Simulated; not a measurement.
Ionisation ladder of polonium, from Po I to Po XI. Each ion is in the ground configuration listed by NIST, and IE = E(next ion) - E(this ion). Calculated with a radial shooting solver on a logarithmic mesh with Libxc functionals: Dirac Kohn-Sham, LDA (Slater exchange, Perdew-Wang correlation), spin-unpolarised, spherical densities, point nucleus; open shells fill j = l - 1/2 first.

| species | configuration | E (hartree) | IE, Delta-SCF (eV) | <r> HOMO (bohr) | IE, NIST (eV) | kind | error (eV) |
|---|---|---|---|---|---|---|---|
| Po I | [Hg] 6p4 | -22236.0197 | 8.411 | 2.97 | 8.418 | exp. | -0.007 |
| Po II | [Hg] 6p3 | -22235.7106 | 15.995 | 2.73 | 19 | semi-emp. | -3.305 |
| Po III | [Hg] 6p2 | -22235.1228 | 27.966 | 2.31 | 27 | semi-emp. | +0.666 |
| Po IV | [Hg] 6p1 | -22234.0951 | 37.764 | 2.20 | 36 | theory | +1.764 |
| Po V | [Hg] | -22232.7073 | 60.181 | 1.88 | 57 | theory | +3.181 |
| Po VI | [Xe] 4f14 5d10 6s1 | -22230.4957 | 72.097 | 1.83 | 69 | theory | +2.997 |
| Po VII | [Xe] 4f14 5d10 | -22227.8461 | 109.08 | 1.15 | 108 | theory | +1.1 |
| Po VIII | [Xe] 4f14 5d9 | -22223.8374 | 127.93 | 1.12 | 125 | theory | +2.9 |
| Po IX | [Xe] 4f14 5d8 | -22219.1362 | 147.41 | 1.10 | 146 | theory | +1.3 |
| Po X | [Xe] 4f14 5d7 | -22213.7188 | 167.50 | 1.08 | 166 | theory | +1.5 |
| Po XI | [Xe] 4f14 5d6 | -22207.5631 | 188.16 | 1.06 | 186 | theory | +2.2 |

Reference values: NIST Atomic Spectra Database (exp. = measured, semi-emp. = semi-empirical, theory = theoretical value adopted there). Errors are taken from the NIST values before rounding. The ionisation energy per charge of the ion left behind rises most, in proportion, at Po VII ([Xe] 4f14 5d10), from 12.016 to 15.583 eV. Against the entries that are not theoretical the mean signed error is -4.9 % and the largest -17.1 %. Spin polarisation and multiplet splitting are left out, so open shells lie too high by an amount that depends on their filling.

Beside tabulated values, note that spin-unpolarised runs miss the spin-polarisation part of the exchange energy of open shells.

Cost: 12 timed runs behind this took 0.18 to 3.7 s of wall time each (median 0.2 s), on one thread (processor not recorded).
